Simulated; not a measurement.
Ionisation ladder of nobelium, from No88+ to No101+. Each ion is in the ground configuration listed by NIST, and IE = E(next ion) - E(this ion), with E = 0 for the bare nucleus. All-electron calculation, scalar-relativistic Kohn-Sham, LDA (Slater exchange, VWN5 correlation), spin-polarised, spherical densities, finite nucleus; open shells are filled with parallel spins first (spin-orbit coupling, left out, can overturn this in heavy ions); Fermi nuclear charge, rms radius 5.9 fm (estimated from 0.836 A^(1/3) + 0.57 fm). Program: a radial shooting solver on a logarithmic mesh with Libxc functionals.

species  configuration  IE, Delta-SCF (eV)  -e(HOMO) (eV)     HOMO  <r> HOMO (bohr)  IE, NIST (eV)    kind  error (eV)
No88+     [Ne] 3s2 3p2             13633.3        13549.8    3p up            0.122          15000  theory     -1366.7
No89+     [Ne] 3s2 3p1             13815.3        13733.1    3p up            0.122          15200  theory     -1384.7
No90+         [Ne] 3s2             15688.9        15610.3       3s            0.118          15600  theory       +88.9
No91+         [Ne] 3s1             15896.4        15817.0    3s up            0.118          15800  theory       +96.4
No92+             [Ne]               33282          33057       2p           0.0461          31700  theory     +1582.4
No93+     [He] 2s2 2p5               33773          33549  2p down           0.0459          32200  theory     +1573.1
No94+     [He] 2s2 2p4               34254          34036  2p down           0.0457          32700  theory     +1554.1
No95+     [He] 2s2 2p3               34901          34666    2p up           0.0454          33200  theory     +1701.0
No96+     [He] 2s2 2p2               35403          35169    2p up           0.0452          40500  theory     -5097.2
No97+     [He] 2s2 2p1               35895          35666    2p up           0.0450          41200  theory     -5305.5
No98+         [He] 2s2               42193          41998       2s           0.0472          42100  theory       +92.6
No99+         [He] 2s1               42727          42526    2s up           0.0471          42632  theory       +94.9
No100+            [He]              166767         165960       1s           0.0116         166050  theory      +717.2
No101+             1s1              169048         168236    1s up           0.0115         168804  theory      +243.9

Reference values: NIST Atomic Spectra Database (exp. = measured, semi-emp. = semi-empirical, theory = theoretical value adopted there). The ionisation energy per charge of the ion left behind rises most, in proportion, at No100+ ([He]), from 427.27 to 1651.2 eV. Open shells are spherical and high-spin; term and fine-structure splittings are not resolved. Spin-orbit splitting is averaged out at the scalar-relativistic level.

Time and hardware: 14 timed runs behind this took 0.02 to 0.11 s of wall time each (median 0.07 s), on one thread (processor not recorded).
